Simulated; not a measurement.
Reaction (redistribution): `[CH3][GeH]([F])[N]=C=O` + `CCOBCl` → `CC[O][GeH]([CH3])[F]` + `O=C=NBCl`

Calculated with an electronic-structure code (gas phase, PBE0-D4/def2-TZVP geometries, no zero-point term in ΔE). CCSD(T)/CBS adds triple-zeta CCSD(T) − MP2 to the extrapolated MP2 energy (def2 sets, frozen cores). Functionals use def2-TZVPP. B3LYP here is the variant with VWN-RPA as its local correlation; programs differ in this. For Ge outer-core shells are correlated without core-valence functions, which leaves a few kJ/mol of doubt a bond. Scalar relativity is left out up to krypton. One conformer a species, not always the lowest.

| level | ΔE (kJ/mol) | difference from CCSD(T)/CBS |
| --- | --- | --- |
| PBE0-D4 | 47.4 | -2.0 |
| B3LYP-D4 | 45.1 | -4.3 |
| ωB97X-V | 49.8 | 0.4 |
| r2SCAN | 45.3 | -4.1 |
| PBE0 | 48.1 | -1.3 |
| HF/def2-TZVPP | 56.3 | 6.9 |
| SCS-MP2/def2-TZVPP | 50.8 | 1.4 |
| CCSD(T)/def2-TZVPP | 51.4 | 2.0 |
| HF/def2-QZVPP | 56.5 | 7.1 |
| HF/CBS(def2) | 56.5 | 7.1 |
| CCSD(T)/CBS | 49.4 | 0 |

Largest T1 diagnostic among the species: 0.016.

In def2-TZVPP, CCSD(T) changes the Hartree–Fock value by −4.8 kJ/mol (the triples alone add −1.3 kJ/mol) and MP2 changes it by −6.2 kJ/mol. From PBE to PBE0 (25 % exact exchange), in def2-TZVPP and without D4, ΔE moves by +4.6 kJ/mol.

CCSD(T)/CBS has its own doubt, a few kJ/mol and more with outer-core shells, so smaller differences from it don't rank the levels.

Wall-clock times of runs on species here (6 to 15 atoms): PBE0-D4/def2-TZVPP single point (4 runs), 1.3 to 3.5 s each on 2 to 4 threads, plus one NVIDIA H100 GPU for one of the runs; PBE0-D4/def2-TZVP vibrational analysis (3 runs), 47 s to 3.3 min each on 2 to 4 threads. They ran on various AMD EPYC, Arm Neoverse and Intel Xeon processors (where recorded). Some hosts and some GPUs were shared with other jobs. The program was a development build.
